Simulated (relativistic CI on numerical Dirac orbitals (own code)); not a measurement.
Inner-shell lines of Tl⁶⁶⁺

Calculated at this level of theory: Dirac-Coulomb-Breit CI, orbitals from a KLI potential per configuration, model QED, valence Slater integrals scaled by 0.85 (own radial code, finite nucleus).

Configuration list (outside the closed core 1s2 2s2): 2p6.3s2.3p3, 2p5.3s2.3p3.3d, 2p5.3s2.3p3.4s, 2p5.3s2.3p3.4d, 2p6.3s.3p4, 2p5.3s.3p4.4s. Levels of other configurations are missing.

The table holds the strongest lines. The upper levels have an inner-shell vacancy. Auger decay, open to those above the ionisation limit, is not computed, and radiative decays to configurations outside the model are missing too. Absolute energies can be off by a few tenths of a per cent, and at this charge the scaling can make term splittings too narrow, so close lines can change order. LS names give the leading component, which can be well under half, for lower levels too. Brackets number the levels in order of energy.

| λ (Å) | Upper | Lower | A (s⁻¹) | gA (s⁻¹) |
| --- | --- | --- | --- | --- |
| 1.13997 | 2p5.3s2.3p3.3d 2F_7/2 [93] | 2p6.3s2.3p3 2D°_5/2 [3] | 5.96e+14 | 4.77e+15 |
| 1.13954 | 2p5.3s2.3p3.3d 2D_5/2 [35] | 2p6.3s2.3p3 2P°_3/2 [1] | 1.02e+15 | 6.13e+15 |
| 1.13931 | 2p5.3s2.3p3.3d 4P_5/2 [90] | 2p6.3s2.3p3 4S°_3/2 [2] | 1.46e+15 | 8.78e+15 |
| 1.13809 | 2p5.3s2.3p3.3d 2D_5/2 [139] | 2p6.3s2.3p3 2P°_3/2 [8] | 2.46e+15 | 1.48e+16 |
| 1.13775 | 2p5.3s2.3p3.3d 2D_5/2 [37] | 2p6.3s2.3p3 2P°_3/2 [1] | 2.36e+15 | 1.42e+16 |
| 1.13771 | 2p5.3s2.3p3.3d 2F_7/2 [104] | 2p6.3s2.3p3 2D°_5/2 [3] | 1.71e+15 | 1.37e+16 |
| 1.13741 | 2p5.3s2.3p3.3d 2P_1/2 [112] | 2p6.3s2.3p3 2P°_1/2 [4] | 3.72e+15 | 7.43e+15 |
| 1.13739 | 2p5.3s2.3p3.3d 2P_3/2 [38] | 2p6.3s2.3p3 2P°_3/2 [1] | 3.61e+15 | 1.44e+16 |
| 1.13729 | 2p5.3s2.3p3.3d 4P_5/2 [102] | 2p6.3s2.3p3 4S°_3/2 [2] | 1.22e+15 | 7.32e+15 |
| 1.13711 | 2p5.3s2.3p3.3d 2D_3/2 [113] | 2p6.3s2.3p3 2P°_1/2 [4] | 3.47e+15 | 1.39e+16 |
| 1.13697 | 2p5.3s2.3p3.3d 2P_1/2 [39] | 2p6.3s2.3p3 2P°_3/2 [1] | 3.50e+15 | 7.00e+15 |
| 1.13673 | 2p5.3s2.3p3.3d 2D_5/2 [109] | 2p6.3s2.3p3 2D°_5/2 [3] | 3.24e+15 | 1.95e+16 |
| 1.13651 | 2p5.3s2.3p3.3d 4P_3/2 [105] | 2p6.3s2.3p3 4S°_3/2 [2] | 3.07e+15 | 1.23e+16 |
| 1.13647 | 2p5.3s2.3p3.3d 2P_3/2 [140] | 2p6.3s2.3p3 2P°_3/2 [8] | 3.69e+15 | 1.48e+16 |
| 1.13645 | 2p5.3s2.3p3.3d 2P_3/2 [111] | 2p6.3s2.3p3 2D°_5/2 [3] | 3.28e+15 | 1.31e+16 |
| 1.13615 | 2p5.3s2.3p3.3d 4P_1/2 [107] | 2p6.3s2.3p3 4S°_3/2 [2] | 3.42e+15 | 6.84e+15 |
| 1.13545 | 2p5.3s2.3p3.3d 2P_1/2 [143] | 2p6.3s2.3p3 2P°_3/2 [8] | 2.99e+15 | 5.98e+15 |
| 1.13509 | 2p5.3s2.3p3.3d 2D_5/2 [144] | 2p6.3s2.3p3 2P°_3/2 [8] | 1.29e+15 | 7.73e+15 |
| 1.13481 | 2p5.3s2.3p3.3d 2F_7/2 [115] | 2p6.3s2.3p3 2D°_5/2 [3] | 1.00e+15 | 8.02e+15 |
| 0.965784 | 2p5.3s2.3p3.3d 2F_7/2 [169] | 2p6.3s2.3p3 2D°_5/2 [3] | 1.74e+15 | 1.40e+16 |
| 0.9656 | 2p5.3s2.3p3.3d 4P_3/2 [167] | 2p6.3s2.3p3 4S°_3/2 [2] | 1.90e+15 | 7.61e+15 |
| 0.96554 | 2p5.3s2.3p3.3d 2D_3/2 [149] | 2p6.3s2.3p3 2P°_3/2 [1] | 2.25e+15 | 9.01e+15 |
| 0.965293 | 2p5.3s2.3p3.3d 2F_5/2 [168] | 2p6.3s2.3p3 4S°_3/2 [2] | 1.12e+15 | 6.75e+15 |
| 0.965233 | 2p5.3s2.3p3.3d 2D_5/2 [150] | 2p6.3s2.3p3 2P°_3/2 [1] | 2.34e+15 | 1.40e+16 |
| 0.965093 | 2p5.3s2.3p3.3d 4P_1/2 [151] | 2p6.3s2.3p3 2P°_3/2 [1] | 2.40e+15 | 4.79e+15 |
| 0.964848 | 2p5.3s2.3p3.3d 4P_1/2 [213] | 2p6.3s2.3p3 2P°_3/2 [8] | 2.27e+15 | 4.54e+15 |
| 0.964525 | 2p5.3s2.3p3.3d 2D_5/2 [171] | 2p6.3s2.3p3 2D°_5/2 [3] | 1.16e+15 | 6.94e+15 |
| 0.964254 | 2p5.3s2.3p3.3d 2D_5/2 [214] | 2p6.3s2.3p3 2P°_3/2 [8] | 2.36e+15 | 1.42e+16 |
| 0.964106 | 2p5.3s2.3p3.3d 2D_3/2 [215] | 2p6.3s2.3p3 2P°_3/2 [8] | 2.33e+15 | 9.32e+15 |
| 0.963665 | 2p5.3s2.3p3.3d 2D_5/2 [171] | 2p6.3s2.3p3 4S°_3/2 [2] | 1.07e+15 | 6.42e+15 |
| 0.963283 | 2p5.3s2.3p3.3d 2F_7/2 [175] | 2p6.3s2.3p3 2D°_5/2 [3] | 6.27e+14 | 5.01e+15 |
| 0.878624 | 2p5.3s2.3p3.4d 2F_7/2 [347] | 2p6.3s2.3p3 2D°_5/2 [3] | 7.01e+14 | 5.60e+15 |
| 0.878365 | 2p5.3s2.3p3.4d 2D_5/2 [348] | 2p6.3s2.3p3 2D°_5/2 [3] | 1.06e+15 | 6.34e+15 |
| 0.878246 | 2p5.3s2.3p3.4d 2P_3/2 [349] | 2p6.3s2.3p3 2D°_5/2 [3] | 1.30e+15 | 5.20e+15 |
| 0.76726 | 2p5.3s2.3p3.4d 2D_5/2 [439] | 2p6.3s2.3p3 2P°_3/2 [1] | 8.52e+14 | 5.11e+15 |

Time and hardware: the calculation behind this took 1.8 s of wall time on one thread (processor not recorded).
